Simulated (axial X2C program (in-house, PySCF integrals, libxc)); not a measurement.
## Which molecule has these constants?

Calculated with an in-house all-electron X2C program for linear molecules (integrals from PySCF), spin-free (one-electron X2C) or two-component (2c: spin–orbit coupling with atomic mean-field Coulomb and Gaunt terms, which also bring small scalar terms), in Dyall basis sets with cores contracted in-house; open shells are unrestricted.

A two-component CCSD(T) calculation in a Dyall 3-zeta basis gave Re = 1.732 Å, ωe = 1980.9 cm⁻¹, De = 2.38 eV, Ω = 0.

Question: Which molecule is it?
A. WH
B. BaH
C. ReH
D. HAt
E. AuH

Answer: D. The others have ReH 1.636 Å and 2055.2 cm⁻¹ (Ω = 2); WH 1.720 Å and 1898.8 cm⁻¹ (Ω = 5/2); AuH 1.527 Å and 2284.2 cm⁻¹ (Ω = 0); BaH 2.249 Å and 1146.2 cm⁻¹ (Ω = 1/2).

Frozen shells (counts by l): HAt At 5s4p3d1f, H none, 8 electrons correlated; ReH Re 5s4p2d1f, H none, 8 electrons correlated; WH W 5s4p2d1f, H none, 7 electrons correlated; AuH Au 5s4p2d1f, H none, 12 electrons correlated; BaH Ba 4s3p2d, H none, 11 electrons correlated. Coupled cluster in natural virtuals with an MP2 remainder. Where the outer core of a metal is frozen, bonds come out longer and ionisation energies lower.

Each entry is the lowest single determinant of a limited PBE0 search at one distance. De goes to single-determinant-based atoms at the same level (for ions the charge split of lowest energy) and is withheld (n/a) where an atom does not fit its ground term or J level. Main or longest-lived isotopes. One determinant is a doubtful description, or other states lie close, for ReH, WH, AuH; these need not be ground states, and all values refer to the states named. Some open-shell Ω = 0 determinants are out of reach, so the Ω given for ReH need not be the lowest component. With several unpaired electrons the Ω given is that of one determinant, not necessarily of the lowest component.

Cost: 5 timed runs behind this (inputs of 2 atoms) took 10 to 77 s of wall time each (median 27 s), on one thread of Arm Neoverse V1 or Arm Neoverse V2. The hosts were shared with other jobs, which can slow a run.
